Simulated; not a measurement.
Reactions of AlH$_{7}$OSi$_{2}$, SMILES `[SiH3][O][AlH][SiH3]`.

Computed with an electronic-structure code on PBE0-D4/def2-TZVP structures; ΔE is electronic, products minus reactants. CCSD(T)/CBS is the MP2 limit (def2-TZVPP, def2-QZVPP) plus CCSD(T) − MP2 in def2-TZVPP, frozen cores. This one scheme is used for every species, atoms too. Open shells (•) are unrestricted, without spin–orbit coupling. Spin–orbit coupling would lower the free atoms: a little for Al, O, Si. Elements past krypton have def2 core potentials. Bonds to In are less sure, by a few kJ/mol each and by 10 to 20 or more in all where they break to atoms, as the def2 sets lack core-valence functions. One conformer a species, not always the lowest. Close contacts that the SMILES don't draw, and that count in the energies: H···Al 1.82 Å in `[AlH2][SiH2][O][AlH][SiH3]`.

| reaction | MP2/CBS(def2) (kJ/mol) | CCSD/CBS(def2) (kJ/mol) |
| --- | --- | --- |
| `[SiH3][O][AlH][SiH3]` + `[CH3][InH][PH2]` → `[SiH3][AlH][PH2]` + `[CH3][InH][O][SiH3]` | 101 | 101 |
| `[SiH3][O][AlH][SiH3]` + `CN(C)[CH2][AlH2]` → `[AlH2][SiH2][O][AlH][SiH3]` + `CN(C)C` | -54 | -50 |
| `[SiH3][O][AlH][SiH3]` + `BB(F)OC` → `[BH2][Al]([SiH3])[O][SiH3]` + `COBF` | 0 | -1 |
| `[SiH3][O][AlH][SiH3]` + `OC(=S)OC[SiH3]` → `[SiH3]C[O][AlH][SiH3]` + `OC(=S)O[SiH3]` | 25 | 28 |
| `[SiH3][O][AlH][SiH3]` → `[AlH2][SiH2]O[SiH3]` | 79 | 77 |
| `[SiH3][O][AlH][SiH3]` + `CF` → `F[CH2][AlH][O][SiH3]` + SiH₄ | 22 | 27 |
| `[SiH3][O][AlH][SiH3]` → `[AlH][O][SiH3]`• + `[SiH3]`• | 301 | 301 |
| `[SiH3][O][AlH][SiH3]` + CH₃NH₂ → `C[NH][AlH][O][SiH3]` + SiH₄ | -103 | -94 |
| `[SiH3][O][AlH][SiH3]` → Al• + 7 H• + O• + 2 Si• | 3417 | 3390 |
| `[SiH3][O][AlH][SiH3]` + H–F → `[F][AlH][O][SiH3]` + SiH₄ | -195 | -190 |

(1) Give the CCSD(T)/CBS values in the same order. (Best estimate.)

Largest T1 diagnostic: 0.018, for Al•.

## Answers

(1) The calculation gave: 97, -60, -1, 25, 78, 27, 307, -94, 3419, -187 kJ/mol.

Wall-clock times of runs on species here (2 to 15 atoms): PBE0-D4/def2-TZVPP single point (23 runs), 0.15 to 7 s each on 2 to 4 threads, plus one NVIDIA H100 GPU for one of the runs; PBE0-D4/def2-TZVP vibrational analysis (15 runs), 1.2 s to 5.3 min each on 2 to 4 threads, plus one NVIDIA H100 GPU for one of the runs. They ran on various AMD EPYC, Arm Neoverse and Intel Xeon processors (where recorded). Some hosts and some GPUs were shared, and the program was a development build.
